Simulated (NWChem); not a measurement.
```
                        SMILES    formula  geometry optimised at
-  ---------------------------  ---------  ---------------------
A                   OCC[SiH2]F   C2H7FOSi          PBE0/def2-SVP
B  [Ti]([NH2])([Cl])([Cl])[OH]  TiNH3OCl2          PBE0/def2-SVP
C                     Sc1cncs1    C3H3NS2          PBE0/def2-SVP
D                  N#Cc1ccccc1      C7H5N          PBE0/def2-SVP
```

**Question.** Rank by dipole moment, lowest first, as NWChem gives it at B3LYP/STO-3G. Flexible species stand in one conformer each, which need not be the lowest.

**Answer.** A (1.39 D), C (2.40 D), D (3.57 D), B (3.94 D)
